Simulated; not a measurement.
The selenium ion Se5+, 29 electrons, occupied as [Ar] 3d10 4d1 (not the ground configuration). Calculated with a radial shooting solver on a logarithmic mesh with Libxc functionals: scalar-relativistic Kohn-Sham, r2SCAN, spin-polarised, spherical densities, finite nucleus; open shells are filled with parallel spins first; meta-GGA in the generalised Kohn-Sham scheme; Fermi nuclear charge, rms radius 4.14 fm.

Radial electron density D(r) = 4 pi r^2 rho(r):

r (bohr)  D(r) (e/bohr)   spin D(r)
0.00169           1.051  0.00000232
0.001936          1.346  0.00000296
0.0022            1.694  0.00000373
0.002521          2.157  0.00000474
0.002888          2.738  0.00000601
0.003309          3.462  0.00000760
0.003791          4.361  0.00000955
0.004309          5.395   0.0000118
0.004936          6.728   0.0000147
0.005656          8.338   0.0000182
0.006479          10.26   0.0000223
0.007423          12.53   0.0000271
0.008437          14.98   0.0000322
0.009666          17.94   0.0000383
0.01107           21.23   0.0000450
0.01269           24.78   0.0000520
0.01442           28.25   0.0000587
0.01652           31.93   0.0000654
0.01893           35.39   0.0000716
0.02169           38.36   0.0000768
0.02484           40.59   0.0000816
0.02824           41.79   0.0000868
0.03235           41.96   0.0000966
0.03706           41.03    0.000118
0.04246           39.23    0.000165
0.04865           37.03    0.000263
0.05529           35.20    0.000441
0.06335           34.23    0.000792
0.07258           34.86     0.00142
0.08315           37.29     0.00253
0.09526           41.16     0.00441
0.1083            45.20     0.00726
0.124             48.55      0.0120
0.1421            49.54      0.0191
0.1628            47.35      0.0293
0.1865            42.28      0.0432
0.212             36.14      0.0597
0.2429            30.20      0.0800
0.2783            26.76       0.101
0.3188            26.61       0.118
0.3653            28.99       0.126
0.4151            31.68       0.121
0.4756            32.92       0.100
0.5449            31.21      0.0662
0.6243            26.66      0.0276
0.7153            20.43    -0.00226
0.8129            14.39    -0.00819
0.9314            8.935      0.0225
1.067             5.021      0.0993
1.222             2.635       0.219
1.389             1.458       0.355
1.592            0.9090       0.488
1.824            0.7068       0.569
2.089            0.6047       0.567
2.394            0.4873       0.479
2.721            0.3482       0.347
3.117            0.2023       0.202
3.571           0.09404      0.0940
4.091           0.03390      0.0339
4.687          0.009187     0.00919
5.327          0.002007     0.00201
6.104         0.0002816    0.000282

D(r) has 3 maxima, at r = 0.0308, 0.139, 0.472 bohr, and minima at 0.0649, 0.299 bohr, inside which lie 2.08, 11.04 electrons.

Timing: the calculation behind this took 0.16 s on one thread (processor not recorded).
